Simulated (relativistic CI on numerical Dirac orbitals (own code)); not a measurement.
Radial Dirac CI calculation of Mt II: levels, rates and radial parameters.

Command:

```sh
python run_levels.py task.json out
```

Input:

```
atom Mt  Z=109  charge=1  electrons=108
nucleus A=277  rms_radius_fm=6.0196
hamiltonian dirac-coulomb  breit=on  qed=on  c_scale=1
orbitals kli  potential=per-configuration
slater_scale 0.85
correlation p86
mixing on
configurations
  [Rn] 5f14 6d6 7s2
  [Rn] 5f14 6d7 7s
  [Rn] 5f14 6d8
  [Rn] 5f14 6d6 7s 7p
  [Rn] 5f14 6d7 7p
  [Rn] 5f14 6d5 7s2 7p
  [Rn] 5f14 6d6 7p2
  [Rn] 5f14 6d4 7s2 7p2
  [Rn] 5f14 6d6 7s 7d
  [Rn] 5f14 6d5 6f 7s2
  [Rn] 5f14 6d7 7d
  [Rn] 5f14 6d7 6f
  [Rn] 5f14 6d6 7s 8s
  [Rn] 5f14 6d5 7s 7p2
  [Rn] 5f14 6d5 7s2 8s
  [Rn] 5f14 6d7 8s
  [Rn] 5f14 6d5 7s2 8p
  [Rn] 5f14 6d6 7s 8p
  [Rn] 5f14 6d6 6f 7s
  [Rn] 5f14 6d5 7s2 9p
  [Rn] 5f14 6d5 7s2 10p
  [Rn] 5f14 6d6 8s2
end
```

Hardware: one thread of Intel Xeon 6975P-C, on a shared host. Rates were computed among at most 60 levels.

(1) How large is the problem, and how long does it take?

Answers

(1) 5987 determinants at the lowest M give 5987 levels; 223 SCF iterations in all; about 5.1 s of CPU and 0.28 GiB at the peak.
